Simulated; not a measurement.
All-electron atom: Mt in [Rn] 5f14 6d7 7s2 (a chosen configuration; the ground configuration is not known). Calculated with a radial shooting solver on a logarithmic mesh with Libxc functionals: Dirac Kohn-Sham, PBE, spin-unpolarised, spherical densities, point nucleus; open shells fill j = l - 1/2 first.

Radial electron density D(r) = 4 pi r^2 rho(r):

| r (bohr) | D(r) (e/bohr) |
|---|---|
| 0.0007405 | 48.03 |
| 0.001012 | 65.95 |
| 0.001382 | 88.58 |
| 0.001888 | 115.5 |
| 0.002579 | 144.5 |
| 0.003524 | 171.4 |
| 0.004814 | 189.5 |
| 0.006577 | 192.3 |
| 0.009057 | 179.3 |
| 0.01237 | 163.7 |
| 0.0169 | 167.4 |
| 0.02309 | 197.0 |
| 0.03155 | 219.7 |
| 0.0431 | 200.4 |
| 0.05888 | 181.7 |
| 0.08044 | 213.4 |
| 0.1099 | 207.3 |
| 0.1513 | 153.4 |
| 0.2068 | 169.9 |
| 0.2825 | 136.3 |
| 0.3859 | 72.34 |
| 0.5272 | 68.76 |
| 0.7202 | 49.81 |
| 0.9839 | 26.98 |
| 1.344 | 14.12 |
| 1.836 | 6.899 |
| 2.529 | 3.091 |
| 3.455 | 1.044 |
| 4.72 | 0.2054 |
| 6.448 | 0.01984 |
| 8.809 | 0.0007456 |

D(r) has 5 maxima, at r = 0.00593, 0.0321, 0.0929, 0.220, 0.507 bohr, and minima at 0.0140, 0.0566, 0.160, 0.439 bohr, inside which lie 2.21, 10.60, 30.27, 63.67 electrons.

Time and hardware: the calculation behind this took 0.26 s of wall time on one thread (processor not recorded).
